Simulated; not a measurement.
Reaction (formal exchange of groups at the Si–B bond): `N[SiH](O)BO` + `FCBr` → `N[SiH](O)Br` + `OBCF`

Isolated molecules relaxed with PBE0-D4/def2-TZVP; ΔE leaves out vibrations. CBS: MP2 limit from def2 TZ/QZ plus the TZ coupled-cluster correction, frozen cores. Functionals use def2-TZVPP. For Br outer-core shells are correlated without core-valence functions, which leaves a few kJ/mol of doubt a bond. Scalar relativity is left out up to krypton. Each species was taken in one conformer, which may not be the lowest.

CCSD(T)/CBS gives -46.7 kcal/mol.

Problem. Another level gave -46.5 kcal/mol. Which?
A. HF/def2-TZVPP
B. PBE-D4/def2-TZVPP
C. ωB97M-V/def2-TZVPP
D. r2SCAN/def2-TZVPP

Solution. D. r2SCAN -46.5, ωB97M-V -47.6, HF/def2-TZVPP -50.5, PBE-D4 -42.4 kcal/mol.

Largest T1 diagnostic among the species: 0.013.

In def2-TZVPP, CCSD(T) changes the Hartree–Fock value by +5.3 kcal/mol (the triples alone add +1.0 kcal/mol) and MP2 changes it by +3.1 kcal/mol. From PBE to PBE0 (25 % exact exchange), in def2-TZVPP and without D4, ΔE moves by −3.0 kcal/mol.

CCSD(T)/CBS has its own doubt, a few kJ/mol and more with outer-core shells, so smaller differences from it don't rank the levels.

Wall times of runs on species here (5 to 11 atoms): PBE-D4/def2-TZVPP single point (4 runs), 0.8 to 2.5 s each; PBE0-D4/def2-TZVP vibrational analysis (3 runs), 14 to 84 s each. They ran on 2 to 4 threads of Arm Neoverse V1 or Intel Xeon Platinum 8581C (where recorded). Some hosts were shared, so the times are rough. The program was a development build.
